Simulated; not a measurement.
Sc III, configuration [Ar] 3d1.

Calculated with a radial shooting solver on a logarithmic mesh with Libxc functionals: scalar-relativistic Kohn-Sham, LDA (Slater exchange, Perdew-Zunger correlation), spin-unpolarised, spherical densities, point nucleus.

Energy parts (eV):
part                      energy
total                 -20723.681
kinetic                20869.575
electron-nucleus      -48987.275
Hartree                 8394.292
exchange-correlation   -1000.273

Orbitals (lengths in bohr, moments of r in powers of bohr):
orbital,occ.,eigenvalue (eV),<r^2>
1s,2,-4400.971,0.007205
2s,2,-488.4944,0.1405
2p,6,-403.5892,0.1174
3s,2,-70.1573,1.334
3p,6,-48.9663,1.595
3d,1,-18.1273,3.088

The highest occupied level is 3d at -18.127 eV. For comparison, the ionisation energy in NIST's Atomic Spectra Database is 24.757 eV (measured). In exact Kohn-Sham theory the highest level is minus the ionisation energy, but local and semilocal functionals leave it too shallow, through self-interaction and a potential that decays too fast; potentials with the right tail come closer. The density falls to 0.001 e/bohr^3 at r = 3.10 bohr. Summed over all electrons, <r^2> = 16.32 bohr^2, which gives a Langevin (diamagnetic) susceptibility term of -12.9 x 10^-6 cm^3/mol.

Beside tabulated values, note that spin-unpolarised runs miss the spin-polarisation part of the exchange energy of open shells.

The run behind this took 0.06 s of wall time on one thread (processor not recorded).
